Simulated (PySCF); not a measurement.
C5H4OS.
Z-matrix (Å and degrees, PBE0-D3(BJ)/def2-TZVP geometry), rows numbered from 1:
```
O 
C   1  1.2055
C   2  1.4648  1  124.78
C   3  1.4218  2  124.22  1   179.87
C   4  1.3605  3  112.45  2  -179.97
S   5  1.7100  4  111.23  3    -0.00
C   3  1.3733  2  123.59  1    -0.08
H   2  1.1106  1  120.69  3   179.99
H   4  1.0826  3  123.80  2     0.03
H   5  1.0791  4  128.47  3   179.98
H   7  1.0794  3  126.65  2    -0.06
```

The closed-shell ground state was solved at several levels (PySCF, density fitting, gas phase, non-relativistic). Isolated species at its PBE0-D3(BJ)/def2-TZVP geometry (one conformer only).

```tsv
level	basis functions	total energy (Eh)	HOMO (eV)	LUMO (eV)	gap (eV)	dipole (D)
wB97X-D/pcSseg-2	315	-666.3554	-9.19	-0.08	9.11	3.26
KT3/pcSseg-2	315	-673.4719	-6.08	-2.69	3.39	3.23
B97-2/pcSseg-2	315	-666.3864	-7.18	-1.88	5.30	3.30
```

**Question.** Estimate the row for PBE0/pcSseg-2, a basis of 315 functions; the other rows only guide the guess.

**Answer.** Total energy -666.0080 Eh, HOMO -7.43 eV, LUMO -1.84 eV, gap 5.59 eV, dipole 3.30 D.

**Question.** Over all these levels, which gives the widest orbital gap and which the narrowest?

**Answer.** wB97X-D/pcSseg-2 (range-separated hybrid) has the widest, 9.11 eV, and KT3/pcSseg-2 (GGA) the narrowest, 3.39 eV. From the narrowest to the widest the HOMO moves by -3.11 eV and the LUMO by +2.61 eV.

**Question.** In the pcSseg-2 basis, how does the gap go with the fixed share of exact exchange?

**Answer.** KT3 (0 %) 3.39 eV; B97-2 (21 %) 5.30 eV; PBE0 (25 %) 5.59 eV. Each rise in the share widens the gap here.

**Question.** How far do the dipole and the HOMO energy spread over the levels?

**Answer.** The dipole runs from 3.23 to 3.30 D (mean 3.27 D) and the HOMO from -9.19 to -6.08 eV.

The pairwise dispersion term of wB97X-D wasn't added to the energies; at a given geometry it leaves orbitals and properties as they are.

Wall-clock times with 11 atoms in the input: PBE0/pcSseg-2 NMR shielding, 48 s; B97-2/pcSseg-2 NMR shielding, 66 s; wB97X-D/pcSseg-2 NMR shielding, 73 s; KT3/pcSseg-2 NMR shielding, 77 s. They ran on one thread of AMD EPYC 7R43. The times give a sense of scale, and aren't a controlled comparison. The hosts were shared with other jobs, which can slow a run.
